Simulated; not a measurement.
A set of 12 reactions (substitution), with CCSD(T)/CBS values in kJ/mol:

```json
{"reaction": "`C[CH2][GeH]([OH])[OH]` + `CNC` → `CCN(C)C` + `[OH][GeH2][OH]`", "ΔE": "49.7"}
{"reaction": "`F[CH2][Zn][F]` + `OCCCF` → `FCCCOCF` + `[F][ZnH]`", "ΔE": "-7.2"}
{"reaction": "`CC(C)(C)C(=O)CC(=O)C(C)(C)C` + `N=CCO` → `COCC=N` + `CC(C)C(=O)CC(=O)C(C)(C)C`", "ΔE": "60.6"}
{"reaction": "`C=C[SiH2]O[SiH2]F` + `[GeH3][SeH]` → `C=C[Se][GeH3]` + `F[SiH2]O[SiH3]`", "ΔE": "45.0"}
{"reaction": "`C/C=C(/C)CC` + `[OH][AlH][I]` → `CC[O][AlH][I]` + `C/C=C/C`", "ΔE": "50.8"}
{"reaction": "`OBCCCl` + `CCO` → `CCOCCCl` + `BO`", "ΔE": "79.4"}
{"reaction": "`C#[C][Al]([NH2])[NH2]` + H₂Se → `C#C[SeH]` + `[NH2][AlH][NH2]`", "ΔE": "109.9"}
{"reaction": "`BCCB` + HBr → `BCCBr` + BH₃", "ΔE": "63.6"}
{"reaction": "`[SeH]C1O[SiH2]1` + H₂Te → `[TeH]C1O[SiH2]1` + H₂Se", "ΔE": "-11.9"}
{"reaction": "`CC[SiH2]C` + `OB(O)S` → `CCSB(O)O` + `C[SiH3]`", "ΔE": "29.5"}
{"reaction": "`CC(C)(C)C(=O)CC(=O)C(C)(C)C` + `CB(N)S` → `CSB(C)N` + `CC(C)C(=O)CC(=O)C(C)(C)C`", "ΔE": "11.4"}
{"reaction": "`C[Se]C(C)=O` + `OBCl` → `CC(=O)OBCl` + `C[SeH]`", "ΔE": "11.5"}
```

Isolated molecules relaxed with PBE0-D4/def2-TZVP; ΔE leaves out vibrations. CCSD(T)/CBS adds triple-zeta CCSD(T) − MP2 to the extrapolated MP2 energy (def2 sets, frozen cores). This one scheme is used for every species. Double bonds are as drawn, so ΔE can hold a change between cis and trans. DFT in def2-TZVPP. Elements past krypton have def2 core potentials. For Br, Ge, I, Se, Te outer-core shells are correlated without core-valence functions, which leaves a few kJ/mol of doubt a bond. Scalar relativity is left out up to krypton. Each species was taken in one conformer, which may not be the lowest.

Question: Give the mean, mean absolute and largest difference (level minus CCSD(T)/CBS, kJ/mol) for: PBE-D4, PBE0-D4, ωB97X-V, ωB97M-V, B2PLYP, PBE, r2SCAN, PBE0, MP2/def2-TZVPP, SCS-MP2/def2-TZVPP, CCSD(T)/def2-TZVPP, MP2/def2-QZVPP, HF/CBS(def2), MP2/CBS(def2). (Estimate.)

Answer: the program gave:
```
             level   mean  mean absolute  largest
            PBE-D4    0.1            6.9     24.7
           PBE0-D4   -0.1            4.6     17.5
           ωB97X-V   -4.0            5.6    -11.7
           ωB97M-V   -0.8            3.9     -8.2
            B2PLYP   -4.2            5.1    -13.6
               PBE   -1.3            8.4     24.3
            r2SCAN   -0.3            4.9     16.5
              PBE0   -1.3            6.2     17.4
    MP2/def2-TZVPP    1.3            4.4      7.5
SCS-MP2/def2-TZVPP   -3.5            4.3    -11.4
CCSD(T)/def2-TZVPP   -1.5            3.1     -9.1
    MP2/def2-QZVPP    2.1            4.2      8.5
      HF/CBS(def2)  -14.8           18.5    -60.4
     MP2/CBS(def2)    2.8            4.8      8.8
```

The largest T1 diagnostic in the set is 0.018, for `[F][ZnH]` (customary mark 0.02).

CCSD(T)/CBS is a level of theory with its own doubt, and the functionals carry their triple-zeta basis error, so these figures describe this set and don't rank the functionals.

Wall times of runs on species here (2 to 33 atoms): PBE-D4/def2-TZVPP single point (45 runs), 0.3 to 12 s each on 2 to 11 threads, plus one NVIDIA H100 GPU for 8 of the runs; B97M-V/def2-TZVPP single point (33 runs), 0.9 to 20 s each on 2 to 11 threads, plus one NVIDIA H100 GPU for 5 of the runs; wB97M-V/def2-TZVPP single point (45 runs), 0.95 to 28 s each on 2 to 11 threads, plus one NVIDIA H100 GPU for 8 of the runs; MP2/def2-QZVPP single point (34 runs), 4.5 to 47 s each on 2 to 11 threads, plus one NVIDIA H100 GPU for 8 of the runs; CCSD(T)/def2-QZVPP single point (8 runs), 3 s to 8.8 min each on 2 to 4 threads, plus one NVIDIA H100 GPU for one of the runs; PBE0-D4/def2-TZVP vibrational analysis (30 runs), 1.5 s to 3.5 min each on 2 to 4 threads, plus one NVIDIA H100 GPU for 3 of the runs. They ran on various AMD EPYC, Arm Neoverse and Intel Xeon processors (where recorded). Some hosts and some GPUs were shared, and the program was a development build.
